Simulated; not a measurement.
The numbers below are computed, except where a source is named.
Problem. Spin polarisation of the 5f7 shell in the americium ion Am2+. Start: [Rn] 5f(up 3.5, down 3.5); electrons of 5f are moved from spin down to spin up, other shells keep equal spins. Code: a radial shooting solver on a logarithmic mesh with Libxc functionals. Model: scalar-relativistic Kohn-Sham, SCAN, spin-polarised, spherical densities, finite nucleus; meta-GGA in the generalised Kohn-Sham scheme; Fermi nuclear charge, rms radius of each element as measured or else 0.836 A^(1/3) + 0.57 fm. Estimate the energy gained and the exchange splitting at a moment of 6 Bohr magnetons.

Solution. At moment 6 the spin-polarisation energy is -5.523 eV and the 5f exchange splitting 3.875 eV, that is 0.646 eV per Bohr magneton; E = -I m^2/4 would give I = 0.614 eV.

Cost: of two timed runs behind this, the shorter took 0.42 s of wall time and the longer 0.46 s, on one thread (processor not recorded).
